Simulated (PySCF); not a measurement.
CHOS (SMILES O=C=[SH+]), charge +1, singlet, at a GFN2-xTB geometry.

PySCF was given this input:
```python
from pyscf import gto, scf, dft, tdscf

mol = gto.M(
    atom='''
O    -0.341805    0.101021   -1.687045
C    -0.131217    0.040980   -0.583260
S     0.275850   -0.094739    0.974709
H    -0.891865    0.461767    1.400571
''',
    basis='6-31g*',
    charge=1,
    spin=0,
    verbose=3,
)

mf = dft.RKS(mol)
mf.xc = 'bhandhlyp'
mf.kernel()
td = mf.TDA()
td.nstates = 2
td.kernel()
td.analyze()
```

Problem. What does this run give for the total energy, excitation energies found, number of basis functions, HOMO energy, nuclear repulsion energy, HOMO-LUMO gap?

Solution. 
- total energy = -511.6863 Eh
- excitation energies found = 5.30, 7.43 eV
- number of basis functions = 48
- HOMO energy = -17.36 eV
- nuclear repulsion energy = 87.7584 Eh
- HOMO-LUMO gap = 9.40 eV
